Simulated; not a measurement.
Results at the PBE0-D4/def2-TZVP geometry: LUMO energy (PBE/def2-TZVPP) -1.54 eV; LUMO energy (PBE0/def2-TZVPP) -0.60 eV; HOMO–LUMO gap (PBE/def2-TZVPP) 3.75 eV.

Question: Which molecule gave them?
A. `CCC(/C=C/NC)=N/C`
B. `O=C/C=C(\O)c1ccccc1`
C. `CC(C)(C)C1C=CC=C1`
D. `C[Si](C)(C)/N=C/N[Si](C)(C)C`

Answer: C. The others give `C[Si](C)(C)/N=C/N[Si](C)(C)C`: -0.60, 0.41, 4.71; `CCC(/C=C/NC)=N/C`: -1.38, -0.50, 3.39; `O=C/C=C(\O)c1ccccc1`: -2.94, -2.16, 2.98.

Wall-clock times of runs on species here: PBE0-D4/def2-TZVP relaxation (4 runs), 10 to 32 s each. They ran on one NVIDIA H100 GPU, with 4 to 11 threads of AMD EPYC 7R13. Shared hosts and GPUs; development build.
